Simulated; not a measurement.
Reactions of C₃H₆ClF (`CC(C)(F)Cl`).

Program: an electronic-structure code. Geometries: PBE0-D4/def2-TZVP. ΔE: electronic, gas phase. CBS: MP2 limit from def2 TZ/QZ plus the TZ coupled-cluster correction, frozen cores. This one scheme is used for every species. Functionals use def2-TZVPP. Triplets are unrestricted, without spin–orbit coupling. Elements past krypton have def2 core potentials. For I outer-core shells are correlated without core-valence functions, which leaves a few kJ/mol of doubt a bond. Each species was taken in one conformer, which may not be the lowest.

| reaction | CCSD(T)/CBS(def2) (kcal/mol) |
| --- | --- |
| `CC(C)(F)Cl` + H–F → `CC(F)(F)Cl` + CH₄ | 5.6 |
| `CC(C)(F)Cl` + HI → `CC(F)(Cl)I` + CH₄ | ? |
| `CC(C)(F)Cl` + HCl → `CC(F)(Cl)Cl` + CH₄ | 9.9 |
| `CC(C)(F)Cl` + H₂S → `CC(C)(F)S` + HCl | 1.4 |
| `CC(C)(F)Cl` → `CC(Cl)CF` | 6.1 |
| `CC(C)(F)Cl` → `CC(F)Cl` + `[CH2]` (triplet) | 109.6 |
| `CC(C)(F)Cl` + H₂O → `CC(C)(O)Cl` + H–F | -1.1 |
| `CC(C)(F)Cl` → `CC(F)CCl` | 5.0 |
| `CC(C)(F)Cl` + `F[SiH](S)S` → `C[Si](F)(S)S` + `CC(F)Cl` | ? |
| `CC(C)(F)Cl` + H–F → `CC(C)(F)F` + HCl | ? |

(1) Fill in the missing values. (Best estimate.)

Largest T1 diagnostic: 0.012, for `F[SiH](S)S`.

## Answers

(1) The calculation gave: `CC(C)(F)Cl` + HI → `CC(F)(Cl)I` + CH₄: +7.8 kcal/mol; `CC(C)(F)Cl` + `F[SiH](S)S` → `C[Si](F)(S)S` + `CC(F)Cl`: -8.2 kcal/mol; `CC(C)(F)Cl` + H–F → `CC(C)(F)F` + HCl: -2.5 kcal/mol.

Wall-clock times of runs on species here (2 to 12 atoms): PBE0-D4/def2-TZVPP single point (19 runs), 0.15 to 4.6 s each; PBE0-D4/def2-TZVP vibrational analysis (16 runs), 0.8 s to 3.9 min each. They ran on 2 to 4 threads of various AMD EPYC, Arm Neoverse and Intel Xeon processors (where recorded). Some hosts were shared with other jobs. The program was a development build.
